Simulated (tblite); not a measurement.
C₂H₄Cl₃FSi.
Z-matrix (Å and degrees, GFN2-xTB geometry), rows numbered from 1:
```
F 
Si  1  1.6056
C   2  1.9310  1  103.90
Cl  3  1.7851  2  108.03  1   168.52
Cl  3  1.7900  2  109.09  1   -74.44
C   3  1.5102  2  114.98  1    45.85
Cl  6  1.7725  3  109.01  2    51.46
H   2  1.4464  1  107.77  3   117.78
H   2  1.4482  1  106.90  3  -113.44
H   6  1.0909  3  109.78  2   -65.84
H   6  1.0914  3  112.37  2   171.15
```

Level: GFN2-xTB in tblite, geometry and Hessian alike; calculated harmonic values, unscaled, isolated species. Against measured fundamentals such values can be off by several per cent, at times by over 20. Modes of hydrogen on silicon can be 10 to 20 % off. One conformer, not necessarily the lowest.

Harmonic wavenumbers (cm⁻¹): 43.5, 82.9, 93.0, 151.0, 188.9, 195.2, 244.1, 308.4, 322.3, 498.4, 524.7, 549.1, 666.1, 702.1, 726.7, 756.2, 803.0, 836.2, 951.5, 1082.9, 1153.9, 1231.8, 1424.4, 2404.4, 2423.1, 2973.0, 2980.3.

A = 1249, B = 1096, C = 825.2 MHz; mass 179.913 u (most abundant isotopes); point group C1, symmetry number 1.

Zero-point energy?

Half the sum of the wavenumbers: 12159 cm⁻¹ = 34.76 kcal/mol.

Give the ideal-gas entropy at 500 K and 1 bar in the rigid-rotor, harmonic-oscillator model (classical rotation).

Translation 44.06, rotation 31.57, vibration 43.46: S = 119.1 cal/(mol K).

And Cp and H(500 K) − H(0)?

Cp = 42.97 cal/(mol K), of which vibrations give 35.02 (their classical limit is 27 R = 53.7); H(500 K) − H(0) = 14.46 kcal/mol without the zero-point energy, 10.48 from vibrations.

What must be added to the electronic energy to get the Gibbs energy at 500 K and 1 bar?

ZPE + [H(500 K) − H(0)] − T·S = 34.76 + 14.46 − 59.55 = -10.33 kcal/mol.

Blend soft modes into free rotors: weight 1/[1 + (100 cm⁻¹/ν̃)⁴] for the oscillator and the rest for a rotor with moment μB/(μ + B), μ = h/(8π²ν), B = 10⁻⁴⁴ kg m². What vibrational entropy results?

39.88 cal/(mol K) in place of 43.46, which changes −T·S at 500 K by +1.79 kcal/mol.

Which modes carry the vibrational entropy at 500 K?

43.5 cm⁻¹: 6.12; 82.9 cm⁻¹: 4.84; 93.0 cm⁻¹: 4.61; 151.0 cm⁻¹: 3.66; 188.9 cm⁻¹: 3.22; 195.2 cm⁻¹: 3.16 cal/(mol K); the other 21 give 17.85 together.

Hindered rotation and anharmonicity are outside this model. Other conformers, if any are populated, would add a mixing term that is left out. The structure is chiral; the term R ln 2 for an equal mix with its mirror image is left out.

The run took 0.47 s wall on Arm Neoverse V1, one thread, no GPU (shared host). This covers the Hessian and the dipole derivatives.
